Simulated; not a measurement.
Reaction (substitution at a C–C bond): `CC(C)CN` + `[F][Ga]([F])[SeH]` → `C[Se][Ga]([F])[F]` + `CCCN`

Gas-phase electronic energies from the program, PBE0-D4/def2-TZVP geometries. CCSD(T)/CBS adds triple-zeta CCSD(T) − MP2 to the extrapolated MP2 energy (def2 sets, frozen cores). DFT in def2-TZVPP. B3LYP here is the variant with VWN-RPA as its local correlation; programs differ in this. For Ga, Se outer-core shells are correlated without core-valence functions, which leaves a few kJ/mol of doubt a bond. Scalar relativity is left out up to krypton. Each species was taken in one conformer, which may not be the lowest.

`CC(C)CN`:

Z-matrix (Å, degrees):
```
C
C 1 1.520
H 1 1.095 2 110.6
H 1 1.093 2 111.9 3 120.4
H 1 1.093 2 111.2 3 -119.5
C 2 1.521 1 111.0 3 61.9
C 2 1.531 1 111.9 3 -61.4
H 2 1.099 1 108.2 3 -179.5
H 6 1.093 2 111.5 1 58.0
H 6 1.093 2 111.4 1 178.6
H 6 1.095 2 110.7 1 -61.6
N 7 1.450 2 117.3 1 -61.0
H 7 1.096 2 108.6 1 176.5
H 7 1.097 2 108.7 1 61.7
H 12 1.012 7 111.1 2 62.7
H 12 1.013 7 110.7 2 -56.1
```

`[F][Ga]([F])[SeH]`:

Z-matrix (Å, degrees):
```
Ga
F 1 1.738
Se 1 2.287 2 122.2
F 1 1.740 2 114.8 3 180.0
H 3 1.470 1 89.9 2 180.0
```

`C[Se][Ga]([F])[F]`:

Z-matrix (Å, degrees):
```
C
Se 1 1.965
H 1 1.086 2 110.3
H 1 1.086 2 110.6 3 122.8
H 1 1.088 2 105.2 3 -118.5
Ga 2 2.281 1 97.1 3 -68.2
F 6 1.740 2 124.8 1 179.1
F 6 1.746 2 121.2 1 -1.3
```

`CCCN`:

Z-matrix (Å, degrees):
```
C
C 1 1.519
H 1 1.092 2 111.5
H 1 1.094 2 111.0 3 120.1
H 1 1.093 2 111.6 3 -119.8
C 2 1.526 1 113.6 3 -178.9
H 2 1.097 1 109.8 3 58.9
H 2 1.096 1 109.6 3 -57.3
N 6 1.453 2 116.6 1 -62.5
H 6 1.096 2 109.2 1 59.7
H 6 1.095 2 109.1 1 175.1
H 9 1.013 6 110.6 2 -56.5
H 9 1.012 6 110.9 2 62.0
```

```
             level  ΔE (kJ/mol)
          B3LYP-D4          6.8
               PBE          6.3
    MP2/def2-QZVPP         12.3
SCS-MP2/def2-QZVPP         10.4
```

(1) What does CCSD(T)/CBS give? (Estimate.)

Largest T1 diagnostic among the species: 0.013.

Results:

(1) The calculation gave: +12.3 kJ/mol. The listed levels differ from it by -5.5, -6.0, 0.0, -1.9 kJ/mol.

From PBE to PBE0 (25 % exact exchange), in def2-TZVPP and without D4, ΔE moves by +3.7 kJ/mol.

CCSD(T)/CBS has its own doubt, a few kJ/mol and more with outer-core shells, so smaller differences from it don't rank the levels.

Wall times of runs on species here (5 to 16 atoms): PBE0-D4/def2-TZVPP single point (4 runs), 2.2 to 4.6 s each on 2 to 4 threads; B3LYP-D4/def2-TZVPP single point (4 runs), 3.5 to 6.5 s each on 2 to 4 threads; CCSD(T)/def2-QZVPP single point, 12 s on one NVIDIA H100 GPU, with 2 threads; PBE0-D4/def2-TZVP relaxation (4 runs), 14 to 43 s each on 2 to 4 threads; PBE0-D4/def2-TZVP vibrational analysis (3 runs), 2.5 to 4.1 min each on 2 to 4 threads; CCSD(T)/def2-TZVPP single point (4 runs), 6 s to 16 min each on 2 to 4 threads, plus one NVIDIA H100 GPU for one of the runs. They ran on various AMD EPYC and Arm Neoverse processors (where recorded). Some hosts and some GPUs were shared, so the times are rough. The program was a development build.
